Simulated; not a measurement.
Species: the einsteinium ion Es3+. Configuration: [Rn] 5f10.

Calculated with a radial shooting solver on a logarithmic mesh with Libxc functionals: Dirac Kohn-Sham, PBE, spin-unpolarised, spherical densities, finite nucleus; open shells fill j = l - 1/2 first; Fermi nuclear charge, rms radius 5.85 fm (estimated from 0.836 A^(1/3) + 0.57 fm).

Energy parts (eV):
total: -924317.72
kinetic: 1181285.29
electron-nucleus: -2429059.65
Hartree: 338397.73
exchange-correlation: -14941.10

Orbitals (lengths in bohr, moments of r in powers of bohr; <r^-3> diverges for s and p1/2; r(max) is where P^2 peaks; r(90%) holds 90 % of the orbital's charge):
orbital,occ.,eigenvalue (eV),<r^-3>,r(max),r(90%),<r>
1s1/2,2,-138616.5,-,0.007067,0.0228,0.01220
2s1/2,2,-26662.13,-,0.04325,0.0801,0.05032
2p1/2,2,-25815.20,-,0.03013,0.0689,0.04025
2p3/2,4,-20266.28,46290,0.04002,0.0838,0.05148
3s1/2,2,-6905.893,-,0.1226,0.195,0.1315
3p1/2,2,-6510.016,-,0.1129,0.187,0.1229
3p3/2,4,-5207.099,11860,0.1323,0.214,0.1430
3d3/2,4,-4581.778,2127,0.1011,0.191,0.1227
3d5/2,6,-4329.469,1562,0.1062,0.198,0.1285
4s1/2,2,-1853.147,-,0.2720,0.407,0.2839
4p1/2,2,-1668.846,-,0.2671,0.407,0.2809
4p3/2,4,-1316.783,3260,0.3039,0.461,0.3193
4d3/2,4,-1024.925,557.5,0.2906,0.463,0.3132
4d5/2,6,-962.0608,397.4,0.3008,0.479,0.3243
4f5/2,6,-577.5273,102.5,0.2515,0.473,0.3076
4f7/2,8,-560.1802,94.95,0.2559,0.480,0.3129
5s1/2,2,-446.1366,-,0.5545,0.816,0.5787
5p1/2,2,-370.3443,-,0.5660,0.847,0.5963
5p3/2,4,-280.0060,831.7,0.6395,0.962,0.6771
5d3/2,4,-168.7770,121.6,0.6782,1.08,0.7417
5d5/2,6,-155.3498,85.05,0.7013,1.12,0.7693
6s1/2,2,-86.2703,-,1.162,1.80,1.267
6p1/2,2,-63.4223,-,1.255,2.01,1.400
6p3/2,4,-48.7069,127.5,1.460,2.37,1.643
5f5/2,6,-34.4448,11.83,0.8349,1.71,1.080
5f7/2,4,-32.5443,10.62,0.8520,1.77,1.112
7s1/2,0,-24.1595,-,2.739,4.19,2.972
6d3/2,0,-24.0373,10.17,1.914,3.39,2.281
6d5/2,0,-22.9400,6.911,2.003,3.53,2.380

The highest occupied level is 5f7/2 at -32.544 eV. Summed over all electrons, <r^2> = 48.67 bohr^2, which gives a Langevin (diamagnetic) susceptibility term of -38.5 x 10^-6 cm^3/mol. The density falls to 0.001 e/bohr^3 at r = 3.36 bohr.

Cost: the run behind this needed 0.27 s of wall time on one thread (processor not recorded).
